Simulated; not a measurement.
Species: Os7+. Configuration: [Kr] 4d10 4f14 5s1 5p6 5d2 (not the ground configuration). Calculated with a radial shooting solver on a logarithmic mesh with Libxc functionals: scalar-relativistic Kohn-Sham, r2SCAN, spin-polarised, spherical densities, finite nucleus; open shells are filled with parallel spins first (spin-orbit coupling, left out, can overturn this in heavy ions); meta-GGA in the generalised Kohn-Sham scheme; Fermi nuclear charge, rms radius 5.4126 fm.

X-ray form factor f0, the Fourier transform of the density (f0(0) = 69):

sin(theta)/lambda (1/angstrom)  f0 (electrons)
0.05                                    68.563
0.1                                     67.296
0.15                                    65.317
0.2                                     62.796
0.25                                    59.920
0.3                                     56.869
0.4                                     50.784
0.5                                     45.241
0.6                                     40.424
0.8                                     32.639
1                                       26.693
1.25                                    21.373
1.5                                     17.962
2                                       14.174

The calculation behind this took 0.33 s (wall time) on one thread (processor not recorded).
